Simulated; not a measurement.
**Nudged elastic band run: Cl$_{3}$H$_{2}$Sn**

input.yaml

```yaml
crystal:
  periodic: [false, false, false]
  atoms:
    - { symbol: Sn, position_ang: [0.032105, 0.0, -0.126921] }
    - { symbol: Cl, position_ang: [-0.036235, 0.0, 2.219579] }
    - { symbol: H, position_ang: [1.640285, 0.0, -0.699934] }
    - { symbol: Cl, position_ang: [-1.136936, 1.893046, -0.870052] }
    - { symbol: Cl, position_ang: [-1.136936, -1.893046, -0.870052] }
    - { symbol: H, position_ang: [0.008317, 0.0, 5.152981] }
magnetization:
  spin_polarized: true
  initial_magnetization: 1
basis:
  gaussian: { orbitals: def2-SVP }
hamiltonian:
  xc: b3lyp
  dispersion: d4
neb:
  order_check: false
  images: 9
  f_tol: 0.05
  max_iterations: 60
  final_atoms:
    - { symbol: Sn, position_ang: [0.10020136, 0.00448629, 0.00227122] }
    - { symbol: Cl, position_ang: [-0.82356217, -0.04292472, 3.46757188] }
    - { symbol: H, position_ang: [1.71394457, 0.00544072, -0.73621686] }
    - { symbol: Cl, position_ang: [-1.00887886, 1.92303934, -0.90503565] }
    - { symbol: Cl, position_ang: [-1.00824994, -1.91248379, -0.90863188] }
    - { symbol: H, position_ang: [0.39714504, 0.02244216, 3.88564229] }
  initial_path:
    images:
      - { positions_ang: [[0.032105, 0.0, -0.126921], [-0.036235, 0.0, 2.219579], [1.640285, 0.0, -0.699934], [-1.136936, 1.893046, -0.870052], [-1.136936, -1.893046, -0.870052], [0.008317, 0.0, 5.152981]] }
      - { positions_ang: [[0.0257489, 0.0, -0.10152825], [-0.02913864, 0.0, 2.3076717], [1.64049982, 0.0, -0.67568569], [-1.13643886, 1.9077568, -0.85662502], [-1.13643886, -1.9077568, -0.85662502], [0.00636764, 0.0, 4.98839328]] }
      - { positions_ang: [[0.01939279, 0.0, -0.07613551], [-0.02204228, 0.0, 2.39576441], [1.64071464, 0.0, -0.65143738], [-1.13594172, 1.9224676, -0.84319803], [-1.13594172, -1.9224676, -0.84319803], [0.00441828, 0.0, 4.82380555]] }
      - { positions_ang: [[0.01303669, 0.0, -0.05074276], [-0.01494592, 0.0, 2.48385711], [1.64092945, 0.0, -0.62718908], [-1.13544458, 1.9371784, -0.82977105], [-1.13544458, -1.9371784, -0.82977105], [0.00246893, 0.0, 4.65921783]] }
      - { positions_ang: [[0.00668059, 0.0, -0.02535001], [-0.00784956, 0.0, 2.57194981], [1.64114427, 0.0, -0.60294077], [-1.13494743, 1.9518892, -0.81634407], [-1.13494743, -1.9518892, -0.81634407], [0.00051957, 0.0, 4.4946301]] }
      - { positions_ang: [[0.00032449, 0.0, 4.273e-05], [-0.0007532, 0.0, 2.66004251], [1.64135909, 0.0, -0.57869246], [-1.13445029, 1.9666, -0.80291708], [-1.13445029, -1.9666, -0.80291708], [-0.00142979, 0.0, 4.33004238]] }
      - { positions_ang: [[0.02029986, 0.00089726, 0.00048843], [-0.16531499, -0.00858494, 2.82154839], [1.65587619, 0.00108814, -0.61019734], [-1.10933601, 1.95788787, -0.8233408], [-1.10921022, -1.95577676, -0.82406004], [0.07828518, 0.00448843, 4.24116236]] }
      - { positions_ang: [[0.04027524, 0.00179452, 0.00093413], [-0.32987679, -0.01716989, 2.98305426], [1.67039328, 0.00217629, -0.64170222], [-1.08422172, 1.94917573, -0.84376451], [-1.08397015, -1.94495352, -0.845203], [0.15800014, 0.00897687, 4.15228234]] }
      - { positions_ang: [[0.06025061, 0.00269178, 0.00137982], [-0.49443858, -0.02575483, 3.14456014], [1.68491038, 0.00326443, -0.6732071], [-1.05910744, 1.9404636, -0.86418822], [-1.05873008, -1.93413028, -0.86634596], [0.23771511, 0.0134653, 4.06340233]] }
      - { positions_ang: [[0.08022599, 0.00358904, 0.00182552], [-0.65900038, -0.03433978, 3.30606601], [1.69942747, 0.00435258, -0.70471198], [-1.03399315, 1.93175147, -0.88461194], [-1.03349001, -1.92330703, -0.88748892], [0.31743007, 0.01795373, 3.97452231]] }
      - { positions_ang: [[0.10020136, 0.00448629, 0.00227122], [-0.82356217, -0.04292472, 3.46757188], [1.71394457, 0.00544072, -0.73621686], [-1.00887886, 1.92303934, -0.90503565], [-1.00824994, -1.91248379, -0.90863188], [0.39714504, 0.02244216, 3.88564229]] }
```

Command:

```bash
$ dft run input.yaml --threads 4 --pin off --max-ram 5120MiB --backend cpu --events-out ev --progress --plain --runs-dir out
```

Output, in part (warnings, iteration lines, the closing report on the highest movable image, with atoms numbered from 0):

```
NEB end point (image 0): max|allowed force component| = 5.529e-3 eV/Å (the criterion of neb.relax_end_points is 1.000e-2)
NEB end point (image 10): max|allowed force component| = 2.234e-2 eV/Å (the criterion of neb.relax_end_points is 1.000e-2)
NEB iter   1: max|band force component| = 3.823e0 eV/Å  barrier→ = 0.2800 eV  barrier← = 1.2618 eV  Δτ_max = 0.2000 Å  (329 SCF iters)
NEB iter   2: max|band force component| = 2.308e0 eV/Å  barrier→ = 0.1696 eV  barrier← = 1.1515 eV  Δτ_max = 0.2000 Å  (279 SCF iters)
NEB iter   3: max|band force component| = 2.467e0 eV/Å  barrier→ = 0.3301 eV  barrier← = 1.3119 eV  Δτ_max = 0.1002 Å  (284 SCF iters)
NEB iter   4: max|band force component| = 2.135e0 eV/Å  barrier→ = 0.1382 eV  barrier← = 1.1200 eV  Δτ_max = 0.1006 Å  (286 SCF iters)
NEB iter   5: max|band force component| = 1.456e0 eV/Å  barrier→ = 0.1295 eV  barrier← = 1.1114 eV  Δτ_max = 0.0953 Å  (268 SCF iters)
NEB iter   6: max|band force component| = 3.972e-1 eV/Å  barrier→ = 0.1288 eV  barrier← = 1.1106 eV  CI = image 3  Δτ_max = 0.0259 Å  (258 SCF iters)
NEB iter   7: max|band force component| = 7.983e-2 eV/Å  barrier→ = 0.1287 eV  barrier← = 1.1106 eV  CI = image 3  Δτ_max = 0.0191 Å  (242 SCF iters)
NEB iter   8: max|band force component| = 2.104e-2 eV/Å  barrier→ = 0.1289 eV  barrier← = 1.1107 eV  CI = image 3  Δτ_max = 0.0000 Å  (492 SCF iters)
Total energy: -43424.02828557 eV, -1595.8036056313 hartree
Atom 0 at     0.019892    -0.000001     0.038786 Å, force    -0.004036     0.000000    -0.004079 eV/Å
Atom 1 at    -0.079868    -0.000002     2.468304 Å, force     0.000000     0.000000     0.000181 eV/Å
Atom 2 at     1.640499    -0.000000    -0.529588 Å, force    -0.000811    -0.000000    -0.000525 eV/Å
Atom 3 at    -1.123437     1.901697    -0.750265 Å, force     0.002532    -0.004211     0.001581 eV/Å
Atom 4 at    -1.123437    -1.901697    -0.750270 Å, force     0.002532     0.004211     0.001581 eV/Å
Atom 5 at     0.036951     0.000003     4.328634 Å, force    -0.000217    -0.000000     0.001261 eV/Å
Dipole moment:     0.416295    -0.000000    -0.026107 e Å
```

The forces met the threshold. A vibrational analysis at the climbing image gives one clearly imaginary mode, 684i cm⁻¹: a first-order saddle point.

Final band (atoms are numbered from 1 in the order of the input):

```csv
image,path coordinate (Å),energy (eV),Sn1–Cl2 (Å),Cl2–H6 (Å)
0,0.00,0.000,2.35,2.93
1,0.31,0.009,2.35,2.62
2,0.62,0.051,2.36,2.27
3,0.93,0.129,2.43,1.86
4,1.24,-0.418,2.71,1.45
5,1.55,-0.809,3.00,1.30
6,1.85,-0.902,3.23,1.29
7,2.16,-0.942,3.45,1.29
8,2.47,-0.966,3.61,1.29
9,2.77,-0.979,3.65,1.29
10,3.08,-0.982,3.59,1.29
```

The run took 4.5 min on 4 threads of Arm Neoverse N1 (shared host), peak memory 0.32 GiB.
